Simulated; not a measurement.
Program: an electronic-structure code. Geometries: PBE0-D4/def2-TZVP. ΔE: electronic, gas phase. CBS: MP2 limit from def2 TZ/QZ plus the TZ coupled-cluster correction, frozen cores. Functionals use def2-TZVPP. For Ge outer-core shells are correlated without core-valence functions, which leaves a few kJ/mol of doubt a bond. Scalar relativity is left out up to krypton. Each species was taken in one conformer, which may not be the lowest.

Consider the formal exchange of groups at a Ge–O bond: `ClBC[O][GeH3]` + `NC[SiH3]` → `NC[SiH2][GeH3]` + `OCBCl`.

`ClBC[O][GeH3]`:

Cartesian coordinates in Å:
```
Cl 1.577 -2.021 -2.081
B 0.384 -0.934 -1.411
C 0.037 -1.047 0.107
O -0.955 -0.158 0.578
Ge -0.479 1.522 0.925
H -0.131 -0.158 -2.154
H 0.963 -1.002 0.708
H -0.330 -2.073 0.275
H 0.567 1.504 2.057
H 0.144 2.144 -0.341
H -1.775 2.222 1.337
```

`NC[SiH3]`:

```xyz
10

N    -1.036    0.891    0.651
C    -0.642   -0.199   -0.233
Si    1.235   -0.281   -0.364
H    -0.694    0.736    1.591
H    -2.043    0.972    0.710
H    -1.025    0.006   -1.239
H    -1.033   -1.190    0.048
H     1.821   -0.397    1.001
H     1.778    0.940   -1.011
H     1.639   -1.477   -1.153
```

`NC[SiH2][GeH3]`:

Cartesian coordinates in Å:
```
N 1.745 0.856 -0.111
C 0.429 1.309 -0.540
Si -0.694 -0.164 -0.911
Ge -0.914 -1.556 1.009
H 2.368 1.637 0.051
H 1.691 0.334 0.754
H -0.084 1.987 0.162
H 0.536 1.862 -1.479
H -0.145 -0.966 -2.036
H -2.048 0.331 -1.291
H -1.650 -0.814 2.141
H -1.699 -2.839 0.694
H 0.465 -1.976 1.557
```

`OCBCl`:

Z-matrix (Å, degrees):
```
C
B 1 1.549
O 1 1.404 2 119.2
H 1 1.105 2 106.4 3 -124.9
H 1 1.104 2 106.6 3 125.0
Cl 2 1.749 1 120.1 3 0.4
H 2 1.191 1 122.1 3 -179.7
H 3 0.962 1 108.3 2 -0.7
```

Q: Is it downhill or uphill in electronic energy at CCSD(T)/CBS, and by how much? (An estimate is asked.)

A: the program gave: Downhill: ΔE = -0.06 eV.

Q: What do these levels give: r2SCAN-D4, PBE0-D4, B2PLYP, r2SCAN, PBE0, HF/def2-TZVPP, MP2/def2-TZVPP, SCS-MP2/def2-TZVPP, CCSD/def2-TZVPP, MP2/def2-QZVPP, MP2/CBS(def2), CCSD/CBS(def2)? (Best estimate.)

A: The calculation gave: r2SCAN-D4 -0.10, PBE0-D4 -0.20, B2PLYP 0.02, r2SCAN -0.10, PBE0 -0.18, HF/def2-TZVPP 0.22, MP2/def2-TZVPP 0.03, SCS-MP2/def2-TZVPP 0.11, CCSD/def2-TZVPP 0.02, MP2/def2-QZVPP 0.00, MP2/CBS(def2) -0.03, CCSD/CBS(def2) -0.04 eV.

Largest T1 diagnostic among the species: 0.012.

In def2-TZVPP, CCSD(T) changes the Hartree–Fock value by −0.22 eV (the triples alone add −0.02 eV) and MP2 changes it by −0.19 eV.

Wall-clock times of runs on species here (8 to 13 atoms): PBE0-D4/def2-TZVPP single point (4 runs), 1.9 to 4.2 s each on 2 to 4 threads; r2SCAN-D4/def2-TZVPP single point (4 runs), 3.9 to 6.5 s each on 2 to 4 threads; MP2/def2-QZVPP single point (4 runs), 14 to 33 s each on 2 to 4 threads; PBE0-D4/def2-TZVP relaxation (4 runs), 18 to 48 s each on 2 to 4 threads; PBE0-D4/def2-TZVP vibrational analysis (2 runs), 81 to 99 s each on 2 threads; CCSD(T)/def2-TZVPP single point (4 runs), 38 s to 4.7 min each on 2 to 4 threads. They ran on various Arm Neoverse and Intel Xeon processors. The hosts were shared with other jobs. The program was a development build.
